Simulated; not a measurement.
Reaction (substitution at a C–Te bond): `F[SiH2]C[TeH]` + NH₃ → `NC[SiH2]F` + H₂Te

Isolated molecules relaxed with PBE0-D4/def2-TZVP; ΔE leaves out vibrations. CCSD(T)/CBS adds triple-zeta CCSD(T) − MP2 to the extrapolated MP2 energy (def2 sets, frozen cores). This one scheme is used for every species. Functionals use def2-TZVPP. B3LYP here is the variant with VWN-RPA as its local correlation; programs differ in this. Elements past krypton have def2 core potentials. For Te outer-core shells are correlated without core-valence functions, which leaves a few kJ/mol of doubt a bond. Each species was taken in one conformer, which may not be the lowest.

```
          level  ΔE (eV)
      r2SCAN-D4     0.63
         r2SCAN     0.62
          B3LYP     0.53
CCSD/def2-TZVPP     0.61
```

(1) What does CCSD(T)/CBS give? (An estimate is asked.)

Largest T1 diagnostic among the species: 0.011.

Answers

(1) The calculation gave: +0.72 eV. The listed levels differ from it by -0.09, -0.10, -0.19, -0.11 eV.

The D4 term adds +0.08 eV with B3LYP and +0.04 eV with PBE0; it sums over pairs of atoms, weighted by their polarisabilities, and B3LYP, whose exchange is more repulsive, gets the larger term. In def2-TZVPP, CCSD(T) changes the Hartree–Fock value by +0.18 eV (the triples alone add +0.04 eV) and MP2 changes it by +0.27 eV.

CCSD(T)/CBS has its own doubt, a few kJ/mol and more with outer-core shells, so smaller differences from it don't rank the levels.

Wall times of runs on species here (3 to 10 atoms): PBE0-D4/def2-TZVPP single point (4 runs), 0.25 to 3.6 s each; r2SCAN-D4/def2-TZVPP single point (4 runs), 0.6 to 6 s each; PBE0-D4/def2-TZVP relaxation (4 runs), 1.4 to 45 s each; CCSD(T)/def2-TZVPP single point (4 runs), 0.75 s to 2 min each. They ran on 2 to 4 threads of various AMD EPYC and Arm Neoverse processors (where recorded). Some hosts were shared with other jobs. The program was a development build.
